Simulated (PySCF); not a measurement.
Species: Nb(C5H4Me)2Cl2, C12H14Cl2Nb (doublet state).
Bonds: Nb1–C2, Nb1–C4, Nb1–C5, Nb1–C6, Nb1–C7, Nb1–C15, Nb1–C17, Nb1–C18, Nb1–C19, Nb1–C20, Nb1–Cl28, Nb1–Cl29, C2–C3, C2–C4, C2–C7, C4–C5, C5–C6, C6–C7, C15–C16, C15–C17, C15–C20, C17–C18, C18–C19, C19–C20. Hydrogens: H8, H9, H10 on C3; H11 on C4; H12 on C5; H13 on C6; H14 on C7; H21, H22, H23 on C16; H24 on C17; H25 on C18; H26 on C19; H27 on C20.

Method: PBE0-D3(BJ)/def2-SVP geometry optimisation, gas phase, def2 core potentials past Kr in PySCF; unrestricted, density fitting, grid level 1; the optimiser is geomeTRIC in internal coordinates, started from a GFN2-xTB structure with every atom displaced at random (about 0.03 Å).

At the end of the run (lengths in Å): Nb1–C19 2.398, Nb1–C20 2.457, Nb1–C5 2.393, Nb1–C6 2.412, Nb1–C18 2.363, C4–C5 1.411, Nb1–Cl29 2.429, C6–Nb1–C20 133.4°, C7–Nb1–C20 166.8°, C2–Nb1–C15 166.1°, C5–Nb1–C20 115.1°, C4–Nb1–C2–C3 -123°, C2–Nb1–C5–C4 37°, C2–Nb1–C6–C5 79°, H27–C20–Nb1–C2 35°, H11–C4–C5–Nb1 112°.

**Question.** These geometries were met on the way; a selection of coordinates is given. Order them by energy above the end point, lowest first.
A. Nb1–C19 2.403, Nb1–C20 2.456, Nb1–C5 2.410, Nb1–C6 2.420, Nb1–C18 2.382, C4–C5 1.408, Nb1–Cl29 2.422, C6–Nb1–C20 129.7°, C7–Nb1–C20 163.3°, C2–Nb1–C15 170.0°, C5–Nb1–C20 110.9°, C4–Nb1–C2–C3 -123°, C2–Nb1–C5–C4 38°, C2–Nb1–C6–C5 79°, H27–C20–Nb1–C2 42°, H11–C4–C5–Nb1 113°
B. Nb1–C19 2.511, Nb1–C20 2.529, Nb1–C5 2.466, Nb1–C6 2.490, Nb1–C18 2.416, C4–C5 1.437, Nb1–Cl29 2.388, C6–Nb1–C20 126.5°, C7–Nb1–C20 160.0°, C2–Nb1–C15 173.0°, C5–Nb1–C20 108.1°, C4–Nb1–C2–C3 -123°, C2–Nb1–C5–C4 39°, C2–Nb1–C6–C5 79°, H27–C20–Nb1–C2 55°, H11–C4–C5–Nb1 126°
C. Nb1–C19 2.556, Nb1–C20 2.590, Nb1–C5 2.524, Nb1–C6 2.540, Nb1–C18 2.474, C4–C5 1.521, Nb1–Cl29 2.322, C6–Nb1–C20 125.5°, C7–Nb1–C20 159.1°, C2–Nb1–C15 173.6°, C5–Nb1–C20 108.0°, C4–Nb1–C2–C3 -119°, C2–Nb1–C5–C4 38°, C2–Nb1–C6–C5 80°, H27–C20–Nb1–C2 59°, H11–C4–C5–Nb1 130°
D. Nb1–C19 2.425, Nb1–C20 2.462, Nb1–C5 2.414, Nb1–C6 2.431, Nb1–C18 2.381, C4–C5 1.407, Nb1–Cl29 2.418, C6–Nb1–C20 128.4°, C7–Nb1–C20 162.1°, C2–Nb1–C15 171.0°, C5–Nb1–C20 109.7°, C4–Nb1–C2–C3 -124°, C2–Nb1–C5–C4 38°, C2–Nb1–C6–C5 79°, H27–C20–Nb1–C2 46°, H11–C4–C5–Nb1 117°
E. Nb1–C19 2.464, Nb1–C20 2.482, Nb1–C5 2.427, Nb1–C6 2.456, Nb1–C18 2.387, C4–C5 1.405, Nb1–Cl29 2.408, C6–Nb1–C20 127.3°, C7–Nb1–C20 160.9°, C2–Nb1–C15 172.1°, C5–Nb1–C20 108.9°, C4–Nb1–C2–C3 -124°, C2–Nb1–C5–C4 38°, C2–Nb1–C6–C5 79°, H27–C20–Nb1–C2 51°, H11–C4–C5–Nb1 121°

**Answer.** A (0.034 eV), D (0.072 eV), E (0.160 eV), B (0.382 eV), C (1.860 eV).

```tsv
step	E above end (eV)	rms distance from the end, all atoms (Å)	largest force (eV/Å)	rms shift of all bonds from the end (Å)
4	0.034	0.054	0.593	0.005
3	0.072	0.065	0.827	0.010
2	0.160	0.078	1.209	0.018
1	0.382	0.102	1.820	0.032
0	1.860	0.153	5.493	0.066
```

Rows stand in the order of the answer.

The PBE0-D3(BJ)/def2-SVP geometry optimisation behind this (29 atoms in its input) needed 70 min (wall time) on one thread of Arm Neoverse V1, with a peak memory of 2.4 GiB. The host was shared with other jobs.
